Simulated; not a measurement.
A nudged elastic band was laid between two geometries of CH2AsN (5 atoms, charge 0, multiplicity 1).

Theory: UKS B3LYP-D4/def2-SVP.

```json
{
 "movable images": "5",
 "climbing image": "yes",
 "spring": "5.0 eV/Å²",
 "optimiser": "quadratic models (default)",
 "start path": "through a guess of the saddle point",
 "force threshold": "0.05 eV/Å",
 "iteration limit": "60",
 "end points": "relaxed"
}
```

Image 0:

```xyz
5
Properties=species:S:1:pos:R:3
C -0.031 -0.713 0.265
N -1.115 -0.127 0.387
As 0.008 0.616 -1.161
H 0.472 -1.543 0.782
H 0.716 1.694 -0.314
```

Image 6:

```xyz
5
Properties=species:S:1:pos:R:3
C 0.441 -1.056 -0.576
N -0.229 -0.602 0.390
As -0.466 0.879 -0.850
H -0.464 -0.935 1.329
H 0.768 1.641 -0.333
```

Question: Which bonds break or form, and what moves?

Answer: Bonds broken: C1–H4. Bonds formed: N2–H4.

Question: What energy profile does the band end with?

Answer: It converged. The highest image is number 3 of 0 to 6, 2.80 eV above the first end and 1.79 eV above the last; the last end lies 1.01 eV above the first. Neighbouring images differ by up to 1.3 eV, so the band resolves the path poorly. A vibrational analysis at the climbing image gives one clearly imaginary mode, 1477i cm⁻¹: a first-order saddle point. The orbitals stay closed-shell, which can raise the energy where a bond breaks towards radicals; this wasn't checked here.

| image | path coordinate (Å) | energy (eV) | C1–H4 (Å) | N2–H4 (Å) |
| --- | --- | --- | --- | --- |
| 0 | 0.00 | 0.00 | 1.10 | 2.16 |
| 1 | 0.40 | 0.38 | 1.09 | 2.00 |
| 2 | 0.80 | 1.69 | 1.12 | 1.65 |
| 3 | 1.19 | 2.80 | 1.28 | 1.25 |
| 4 | 1.58 | 2.08 | 1.64 | 1.05 |
| 5 | 1.96 | 1.28 | 1.96 | 1.02 |
| 6 | 2.34 | 1.01 | 2.11 | 1.02 |

Question: What is the geometry of the highest image?

Answer: 
```xyz
5
Properties=species:S:1:pos:R:3
C 0.233 -1.044 -0.187
N -0.818 -0.532 0.328
As -0.154 0.783 -1.123
H 0.111 -0.898 1.076
H 0.678 1.617 -0.136
```

Time of the run: 66 s on 2 threads of Arm Neoverse V2 (shared host), peak memory 0.18 GiB.
